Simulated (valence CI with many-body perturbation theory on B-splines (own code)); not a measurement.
**Energy levels of Cn107+**

Calculated by valence CI with perturbative core correlation (CI+MBPT): three valence electrons over a frozen Dirac-Fock core [He], radial functions for each j: 11 s, 11 p, 9 d, 7 f, 5 g, 2 h, 1 i, with the one-electron correlation potential Σ1, the two-electron term Σ2, the three-electron term Σ3, Breit, model QED; selected CI, second order for the rest (own B-spline code, finite nucleus).

The last digits are not significant, and no measured levels were compared; by estimate large intervals hold to a few tenths of a per cent, small ones and those within an open d or f shell to about a per cent. The start configuration was taken from a lighter ion of the sequence.

Levels 1 to 45 of 99, with energies above the lowest level, (2s^2 2p1/2) J=1/2. "Leading %" is the weight of the configuration and term that name the level; weights of strongly mixed levels are sums over their largest components and can fall short. In the jj column 3d3/2^4 stands for four electrons in 3d with j = 3/2. Lifetimes count E1, E2, E3, M1 and M2 decay at the calculated energies, and are blank where another channel may lead or the interval is too uncertain; long ones can be off by a factor of two.

```csv
No.,Configuration,Term,J,E (× 10³ cm⁻¹),Leading %,Lifetime,Leading jj,Second component
1,2s2 2p,2P°,1/2,0.00,100,,2s^2 2p1/2 (100 %),
2,2s 2p2,4P,1/2,4066.8,46,21.7 ps,2s 2p1/2^2 (100 %),33 % 2s 2p2 2S
3,2s2 2p,2P°,3/2,92308,99,63.3 fs,2s^2 2p3/2 (99 %),
4,2s 2p2,4P,3/2,94837,89,63.3 fs,2s 2p1/2 2p3/2 (100 %),7 % 2s 2p2 2D
5,2s 2p2,2D,5/2,95109,66,2.91 ps,2s 2p1/2 2p3/2 (100 %),34 % 2s 2p2 4P
6,2s 2p2,2D,3/2,96348,60,808 as,2s 2p1/2 2p3/2 (100 %),40 % 2s 2p2 2P
7,2s 2p2,2P,1/2,96401,67,781 as,2s 2p1/2 2p3/2 (100 %),33 % 2s 2p2 4P
8,2p3,2P°,3/2,100430,50,1.08 fs,2p1/2^2 2p3/2 (99 %),27 % 2p3 2D°
9,2s 2p2,4P,5/2,187440,66,3.21 fs,2s 2p3/2^2 (100 %),34 % 2s 2p2 2D
10,2s 2p2,2S,1/2,189100,67,1.02 fs,2s 2p3/2^2 (100 %),22 % 2s 2p2 4P
11,2s 2p2,2P,3/2,189130,56,523 as,2s 2p3/2^2 (100 %),33 % 2s 2p2 2D
12,2p3,4S°,3/2,191890,56,530 as,2p1/2 2p3/2^2 (100 %),44 % 2p3 2D°
13,2p3,2D°,5/2,191970,100,540 as,2p1/2 2p3/2^2 (100 %),
14,2p3,2P°,1/2,192930,100,519 as,2p1/2 2p3/2^2 (100 %),
15,2s2 3s,2S,1/2,250280,98,373 as,2s^2 3s (98 %),
16,2s2 3p,2P°,1/2,251470,95,6.28 fs,2s^2 3p1/2 (95 %),
17,2s 2p 3s,4P°,1/2,252650,87,404 as,2s 2p1/2 3s (99 %),12 % 2s 2p 3s 2P°
18,2s 2p 3s,4P°,3/2,252880,56,372 as,2s 2p1/2 3s (100 %),44 % 2s 2p 3s 2P°
19,2s 2p 3s,2P°,1/2,253560,96,431 as,2s 2p1/2 3s (98 %),
20,2s 2p 3p,4D,1/2,253580,73,671 as,2s 2p1/2 3p1/2 (100 %),22 % 2s 2p 3p 2P
21,2s 2p 3p,4D,3/2,253790,38,252 as,2s 2p1/2 3p1/2 (100 %),36 % 2s 2p 3p 2D
22,2s 2p 3p,4P,1/2,254810,44,395 as,2s 2p1/2 3p1/2 (99 %),32 % 2s 2p 3p 2S
23,2p2 3s,4P,1/2,257400,44,443 as,2p1/2^2 3s (97 %),32 % 2p2 3s 2S
24,2p2 3p,2P°,1/2,258190,48,168 as,2p1/2^2 3p1/2 (98 %),36 % 2p2 3p 4D°
25,2s2 3p,2P°,3/2,278760,98,4.12 fs,2s^2 3p3/2 (98 %),
26,2s2 3d,2D,3/2,279480,98,87.2 as,2s^2 3d3/2 (98 %),
27,2s 2p 3p,4P,3/2,281110,33,1.81 fs,2s 2p1/2 3p3/2 (100 %),26 % 2s 2p 3p 4D
28,2s 2p 3p,2D,5/2,281370,43,5.00 fs,2s 2p1/2 3p3/2 (100 %),40 % 2s 2p 3p 4D
29,2s 2p 3p,2D,3/2,281480,43,881 as,2s 2p1/2 3p3/2 (100 %),26 % 2s 2p 3p 2P
30,2s 2p 3p,2P,1/2,281530,44,491 as,2s 2p1/2 3p3/2 (100 %),22 % 2s 2p 3p 2S
31,2s 2p 3d,4F°,3/2,281720,64,291 as,2s 2p1/2 3d3/2 (100 %),15 % 2s 2p 3d 2D°
32,2s 2p 3d,2F°,5/2,281980,40,569 as,2s 2p1/2 3d3/2 (100 %),35 % 2s 2p 3d 4F°
33,2s 2p 3d,2P°,3/2,282140,29,78.3 as,2s 2p1/2 3d3/2 (100 %),27 % 2s 2p 3d 2D°
34,2s 2p 3d,4D°,1/2,282200,51,71.2 as,2s 2p1/2 3d3/2 (100 %),44 % 2s 2p 3d 2P°
35,2s2 3d,2D,5/2,285090,98,114 as,2s^2 3d5/2 (98 %),
36,2p3,2P°,3/2,285210,50,353 as,2p3/2^3 (100 %),28 % 2p3 2D°
37,2p2 3p,2P°,3/2,285650,37,791 as,2p1/2^2 3p3/2 (97 %),18 % 2p2 3p 4D°
38,2p2 3d,2D,3/2,286200,44,517 as,2p1/2^2 3d3/2 (98 %),31 % 2p2 3d 4F
39,2s 2p 3d,4P°,5/2,287350,33,114 as,2s 2p1/2 3d5/2 (100 %),31 % 2s 2p 3d 4D°
40,2s 2p 3d,2F°,7/2,287610,44,115 as,2s 2p1/2 3d5/2 (100 %),34 % 2s 2p 3d 4F°
41,2s 2p 3d,2F°,5/2,287750,43,113 as,2s 2p1/2 3d5/2 (100 %),28 % 2s 2p 3d 2D°
42,2s 2p 3d,2P°,3/2,287810,40,112 as,2s 2p1/2 3d5/2 (99 %),29 % 2s 2p 3d 2D°
43,2p2 3d,2D,5/2,291850,38,113 as,2p1/2^2 3d5/2 (98 %),17 % 2p2 3d 4D
44,2s2 4s,2S,1/2,333750,98,579 as,2s^2 4s (98 %),
45,2s2 4p,2P°,1/2,334190,98,1.01 fs,2s^2 4p1/2 (98 %),
```

The ionisation energy to 2s2 1S_0 of the next ion comes out as 53328 eV. All 99 levels together are meant to be complete up to 360940 × 10³ cm⁻¹.

The calculation behind this took 3.2 min on one thread of Intel Xeon Platinum 8259CL (Skylake/Cascade Lake). The host was shared, so the time is rough.
